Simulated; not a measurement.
C4H11O2Si, charge +1, quintet, at a GFN2-xTB geometry of the parent state (a state made from the parent by changing its charge; the spin is typed, not shown lowest); BLYP/3-21G run with an electronic-structure code.

The input:
Input:
```yaml
crystal:
  periodic: [false, false, false]
  atoms:
    - {symbol: C, position_ang: [-3.19521587, -0.60494628, 0.66466912]}
    - {symbol: C, position_ang: [-2.26550073, 0.58717665, 0.62155420]}
    - {symbol: O, position_ang: [-0.93304060, 0.22648913, 0.25259451]}
    - {symbol: Si, position_ang: [0.06421976, -0.90132137, -0.14547368]}
    - {symbol: O, position_ang: [1.55503957, -0.61838436, -0.46308769]}
    - {symbol: C, position_ang: [2.64157118, 0.29690066, -0.59229645]}
    - {symbol: C, position_ang: [2.24103165, 1.71853215, -0.26381284]}
    - {symbol: H, position_ang: [-4.18921484, -0.27219924, 0.94951806]}
    - {symbol: H, position_ang: [-3.25926711, -1.07943908, -0.31181953]}
    - {symbol: H, position_ang: [-2.85456317, -1.33328479, 1.39696161]}
    - {symbol: H, position_ang: [-2.59858480, 1.32259863, -0.11537992]}
    - {symbol: H, position_ang: [-2.19279279, 1.06831552, 1.60037203]}
    - {symbol: H, position_ang: [-0.17673049, -2.30491481, -0.28565975]}
    - {symbol: H, position_ang: [2.99203041, 0.21099676, -1.62427346]}
    - {symbol: H, position_ang: [3.42358176, -0.06176726, 0.08221631]}
    - {symbol: H, position_ang: [3.10439330, 2.36799559, -0.37555775]}
    - {symbol: H, position_ang: [1.45964718, 2.06115765, -0.93754495]}
    - {symbol: H, position_ang: [1.88511500, 1.78822288, 0.76105998]}
basis:
  gaussian:
    orbitals: 3-21G.json
hamiltonian:
  xc: blyp
total_charge: 1
magnetization: {spin_polarized: true, initial_magnetization: 4}
```
The basis file holds 3-21G in the JSON format of the Basis Set Exchange.

The log (banner, timings and long lists left out):

```
Functional definition: BLYP
1205 factors; their error is unknown
mean field evaluation 1: about -16169.2992 eV, gradient 7.1e1 eV
mean field evaluation 2: about -16112.9841 eV, gradient 1.3e2 eV
mean field evaluation 4: about -16183.3808 eV, gradient 3.4e1 eV
mean field evaluation 8: about -16188.4426 eV, gradient 1.7e1 eV
mean field evaluation 16: about -16190.2841 eV, gradient 3.1e-1 eV
mean field evaluation 32: about -16190.1505 eV, gradient 7.9e-5 eV
mean field evaluation 64: about -16189.9102 eV, gradient 3.0e0 eV
mean field evaluation 96: about -16188.2392 eV, gradient 4.3e0 eV
a density is far from that of the atoms, so the factors are made again for it
1127 factors; integrals over basis functions are off by at most 5.7e-5 eV
mean field evaluation 128: about -16190.1483 eV, gradient 2.3e-5 eV
mean field -16190.14826996 eV, -594.9769748444 hartree, gradient 1.4e-5 eV, S^2 6.003768; 0 other end points of the search recorded, 0 dependent functions left out
reference -16190.14869114 eV, -594.9769903225 hartree; 34, 30 occupied and 55, 59 virtual orbitals, 1127 factors
Total energy: -16190.14869114 eV, -594.9769903225 hartree
```
